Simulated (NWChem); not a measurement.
```json
[
 {"": "A", "SMILES": "[O]=[Ge]", "formula": "GeO, singlet", "geometry optimised at": "PBE0/def2-SVP"},
 {"": "B", "SMILES": "[S]=[Ge]", "formula": "GeS, singlet", "geometry optimised at": "PBE0/def2-SVP"},
 {"": "C", "SMILES": "[Te]=[Ge]", "formula": "GeTe, singlet", "geometry optimised at": "PBE0/def2-SVP"},
 {"": "D", "SMILES": "[Ge]=[Se]", "formula": "GeSe, singlet", "geometry optimised at": "PBE0/def2-SVP"}
]
```

Rank by static isotropic polarisability, lowest first, as NWChem gives it at B3LYP/def2-SVPD; def2 core potentials past Kr.

A (31.2 bohr³), B (52.1 bohr³), D (61.0 bohr³), C (78.1 bohr³)
